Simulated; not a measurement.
Species: C3H6O, net charge 0, singlet state. SMILES: C(=O)CC
Geometry from a B3LYP-D3(BJ)/def2-TZVP optimisation:
```
C
H 1 1.0974
H 1 1.0974 2 104.64
C 1 1.5046 2 106.76 3 -112.95
O 4 1.2036 1 124.95 2 -124.25
H 4 1.1116 5 120.34 1 -180.00
C 1 1.5207 2 111.77 3 121.15
H 7 1.0900 1 110.90 2 -178.90
H 7 1.0900 8 107.31 1 121.26
H 7 1.0903 8 108.46 9 116.98
```

Wanted: atomisation energy, in kcal/mol. Set-up: atomisation electronic, to ground-state atoms; non-relativistic; no spin-orbit coupling; frozen cores in correlated levels; six Cartesian d functions in 6-31G* and its kin unless marked 5d; no dispersion term unless named; UHF or UKS for open shells. CBS(X,Y): correlation extrapolated as X^-3; Hartree-Fock from the larger set. [CCSD(T)-MP2]/basis is that difference in the basis named. Ab initio and DFT rows: single points at B3LYP-D3(BJ) geometries.

| species | coefficient | E at B3LYP/6-31G*, Eh | E at wB97X-V/def2-TZVPD, Eh |
|---|---|---|---|
| CCC=O | -1 | -193.14511 | -193.16053 |
| C atom | +3 | -37.84628 | -37.84665 |
| H atom | +6 | -0.50027 | -0.50049 |
| O atom | +1 | -75.06062 | -75.06921 |

Coupled cluster is a level with limits of its own, used here on species with T1 under 0.025 (0.045 for open shells) and stable references: RI-MP2/CBS(aug-cc-pVTZ,aug-cc-pVQZ)+[CCSD(T)-MP2]/aug-cc-pVTZ. Value to compare with, RI-MP2/CBS(aug-cc-pVTZ,aug-cc-pVQZ)+[CCSD(T)-MP2]/aug-cc-pVTZ: 971.2 kcal/mol. 1 Eh = 627.5095 kcal/mol.

**Question.** Compute it at each level from the table, and compare with RI-MP2/CBS(aug-cc-pVTZ,aug-cc-pVQZ)+[CCSD(T)-MP2]/aug-cc-pVTZ.

**Answer.** 
- B3LYP/6-31G*: the sum of coefficient times E is 1.54403 Eh, or 968.89 kcal/mol. Result: 968.9 kcal/mol. Its difference against RI-MP2/CBS(aug-cc-pVTZ,aug-cc-pVQZ)+[CCSD(T)-MP2]/aug-cc-pVTZ is -2.3 kcal/mol.
- wB97X-V/def2-TZVPD: the sum of coefficient times E is 1.54843 Eh, or 971.65 kcal/mol. Result: 971.7 kcal/mol. Its difference against RI-MP2/CBS(aug-cc-pVTZ,aug-cc-pVQZ)+[CCSD(T)-MP2]/aug-cc-pVTZ is 0.5 kcal/mol.
